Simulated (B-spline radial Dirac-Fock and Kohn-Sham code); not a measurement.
## Core and valence levels of Cf⁶¹⁺

System: californium as Cf⁶¹⁺, configuration [Kr] 4d1; nuclear rms radius 5.8435 fm (A = 251).

Model: ΔSCF Dirac-Fock with Breit, self-energy and vacuum polarisation, finite nucleus, configuration average. Program: a B-spline atomic structure program. No correlation. Energies are counted from the vacuum level.

All terms are in eV, carry their sign (relaxation lowers the binding energy) and add up to the binding energy; ⟨r⟩ is the mean radius of the orbital in the initial state.

| subshell | −ε (Koopmans) | relaxation | Breit | QED | binding energy | ⟨r⟩ (bohr) |
| --- | --- | --- | --- | --- | --- | --- |
| 1s | 139601.1 | -69.59 | -603.97 | -321.72 | 138605.8 | 0.012 |
| 2s | 29832.9 | -27.09 | -79.26 | -55.69 | 29670.8 | 0.051 |
| 2p1/2 | 28935.4 | -32.91 | -129.03 | -6.24 | 28767.2 | 0.041 |
| 2p3/2 | 23654.8 | -26.10 | -65.91 | -7.73 | 23555.1 | 0.052 |
| 3s | 10304.7 | -6.41 | -17.75 | -13.47 | 10267.0 | 0.132 |
| 3p1/2 | 9906.4 | -7.49 | -28.54 | -1.96 | 9868.4 | 0.123 |
| 3p3/2 | 8615.8 | -5.67 | -14.17 | -2.27 | 8593.7 | 0.142 |
| 3d3/2 | 8013.8 | -7.73 | -12.72 | 0.83 | 7994.2 | 0.122 |
| 3d5/2 | 7761.5 | -7.01 | -8.72 | 0.23 | 7746.0 | 0.127 |
| 4s | 4879.2 | -0.88 | -5.92 | -4.45 | 4868.0 | 0.265 |
| 4p1/2 | 4687.7 | -1.04 | -9.24 | -0.62 | 4676.8 | 0.260 |
| 4p3/2 | 4254.6 | -0.78 | -4.55 | -0.77 | 4248.5 | 0.287 |
| 4d | 3951.0 | -0.87 | -3.02 | 0.13 | 3947.2 | 0.280 |

For the deepest level, K (1s), the Breit terms make up -0.436 % of the binding energy, QED -0.232 % and orbital relaxation -0.050 %.

Spin-orbit splittings: 2p 5212.1 eV, 3p 1274.8 eV, 3d 248.2 eV, 4p 428.3 eV.

Going to the tabulated ground configuration of the next ion removes an electron from N4,5 (4d), computed at 3947.2 eV. NIST lists 3998 ± 12 eV as the ionisation energy of this species (theoretical), +50.80 eV from the computed value. Where a p, d or f shell is open in either ion the computed value averages over both j values and all terms, while the table refers to the lowest levels; that difference holds spin-orbit splitting (largest in heavy or highly charged ions), term energies where several electrons share open shells, and correlation, and it can reach 10 % or more.
